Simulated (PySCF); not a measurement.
# Electron correlation in At (astatine, neutral)

[Xe] 4f14 5d10 6s1 6p6, 2S determinant (an excited configuration). All numbers are calculated (PySCF 2.14, scalar relativity by spin-free X2C-1e, in ANO-RCC-VTZP (8s7p5d3f2g, 93 functions)). Frozen: [Xe] 4f14 5d10; 7 electrons correlated.

```csv
level,correlation energy (mhartree)
CCSD,-235.89
(T),-31.82
CCSD(T),-267.71
```

Diagnostics: T1 = 0.026, D1 = 0.0484, largest double amplitude 0.273.

A double-excitation amplitude exceeds 0.15, a sign of near-degeneracy.

Cost of the coupled-cluster step: of the order of 3 core-seconds, for 7 correlated electrons.
